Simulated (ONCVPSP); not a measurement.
# Pseudopotential generation for neptunium (Np): ONCV, LDA (Perdew-Wang 92), scalar-relativistic.

- Element: Np (Z = 93)
- Generator: ONCVPSP 4.0.1
- Type: optimised norm-conserving Vanderbilt (ONCV)
- Functional: LDA (Perdew-Wang 92)
- Relativity: scalar-relativistic
- Frozen core: [Rn]
- Valence charge: 7
- Reference configuration: 5f4 6d1 7s2
- Partial waves: 7s: rc 3.55 bohr, ncon 3, nbas 8, qcut 1.9 1/bohr, 3 projectors, debl 2.1 Ha; p scattering state at 0.23 Ha: rc 3.85 bohr, ncon 3, nbas 7, qcut 1.7 1/bohr, 1 projector; 6d: rc 2.80 bohr, ncon 4, nbas 9, qcut 2.9 1/bohr, 2 projectors, debl 1.9 Ha; 5f: rc 1.50 bohr, ncon 4, nbas 9, qcut 9.8 1/bohr, 2 projectors, debl 2.4 Ha
- Local potential: polynomial inside 1.35 bohr (lpopt 5, dvloc0 0 Ha)
- Core correction: none

In the p channel the program set the typed energies aside and used 0.050 Ha.

Poles of the logarithmic derivatives, all-electron (AE) and pseudo (PS). s: poles at 0.4, 3.0 (AE) and 0.4, 2.8, 3.1 (PS) Ha. p: poles at -0.9, 0.8, 3.1 (AE) and 0.8, 2.8 (PS) Ha. d: poles at 0.6, 4.0 (AE) and 0.6, 3.9 (PS) Ha. f: poles at 1.1 (AE) and 1.1 (PS) Ha. Test radii: s 3.61, p 3.90, d 2.84, f 1.53 bohr.

- Cutoffs needed: 42 Ha and 48 Ha (the cutoffs (Ha) at which the residual kinetic energy of the hardest occupied pseudo-wave falls to 1 and 0.1 mHa per electron)
- Ghost test: ghosts flagged at negative energy: s at -118.6 eV, p at -153.2 eV (a further GHOST(-) flag falls on a real empty level of the atom); GHOST(+) flagged for s at 78.9 eV, d at 132.7 eV; a true bound ghost makes a file unfit for plane-wave use
- Configuration tests: 1 of 4 tests not solved or not reliable

The ONCVPSP run behind this took 9.4 s of wall time on one thread (processor not recorded).
